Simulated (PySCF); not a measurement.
Species: Ti(OSiH3)4 (singlet state).
Geometry (PBE0-D3(BJ)/def2-SVP, Å), atoms numbered from 1 in this order:
```
atom  x, y, z in Å
Ti1   -0.0260   -0.0323    0.0173
O2     0.6810   -0.6368    1.5330
Si3    1.2475   -1.1366    3.0117
H4     0.9222   -2.5796    3.2147
H5     0.6091   -0.3316    4.0952
H6     2.7280   -0.9541    3.0702
O7     1.1087   -0.3160   -1.3209
Si8    2.1890   -0.5623   -2.5574
H9     1.8602   -1.8344   -3.2664
H10    3.5745   -0.6483   -2.0076
H11    2.1156    0.5731   -3.5242
O12   -0.3363    1.7116    0.1654
Si13  -0.5006    3.3594    0.2783
H14   -0.5734    3.7610    1.7145
H15   -1.7502    3.7896   -0.4162
H16    0.6723    4.0284   -0.3595
O17   -1.5568   -0.8727   -0.3146
Si18  -2.9665   -1.6490   -0.7233
H19   -3.7331   -1.9828    0.5136
H20   -2.6544   -2.9082   -1.4625
H21   -3.7976   -0.7626   -1.5911
```

The closed-shell ground state was solved at several levels (PySCF, density fitting, gas phase, non-relativistic).

```tsv
level	basis functions	total energy (Eh)	HOMO (eV)	LUMO (eV)	gap (eV)	dipole (D)
PBE/pcSseg-1 (pcSseg-2 on Ti)	297	-2314.7442	-7.15	-2.29	4.86	0.07
PBE0/pcSseg-1 (pcSseg-2 on Ti)	297	-2314.8504	-8.62	-1.34	7.28	0.07
wB97X-D/def2-SVPD	318	-2315.1196	-10.52	0.32	10.84	0.06
```

**Question.** Estimate the row for B3LYP/pcSseg-1 (pcSseg-2 on Ti), a basis of 297 functions; the other rows only guide the guess.

**Answer.** Total energy -2316.0122 Eh, HOMO -8.38 eV, LUMO -1.59 eV, gap 6.79 eV, dipole 0.07 D.

**Question.** Over all these levels, which gives the widest orbital gap and which the narrowest?

**Answer.** wB97X-D/def2-SVPD (range-separated hybrid) has the widest, 10.84 eV, and PBE/pcSseg-1 (pcSseg-2 on Ti) (GGA) the narrowest, 4.86 eV. Functional and basis both differ between the two, so the spread mixes both effects.

**Question.** In the pcSseg-1 (pcSseg-2 on Ti) basis, how does the gap go with the fixed share of exact exchange?

**Answer.** PBE (0 %) 4.86 eV; B3LYP (20 %) 6.79 eV; PBE0 (25 %) 7.28 eV. Each rise in the share widens the gap here.

**Question.** How far do the dipole and the HOMO energy spread over the levels?

**Answer.** The dipole runs from 0.06 to 0.07 D (mean 0.07 D) and the HOMO from -10.52 to -7.15 eV.

Note: wB97X-D ran without an empirical dispersion term, which enters the total energy and its gradient alone.

Wall times with 21 atoms in the input: B3LYP/pcSseg-1 Ti:pcSseg-2 NMR shielding, 70 s; PBE/pcSseg-1 Ti:pcSseg-2 NMR shielding, 84 s; PBE0/pcSseg-1 Ti:pcSseg-2 NMR shielding, 1.9 min; TDDFT wB97X-D/def2-SVPD, 2.4 min. They ran on 2 threads of Intel Xeon Platinum 8259CL. Each time covers all that its run computed. The hosts were shared, so the times are rough.
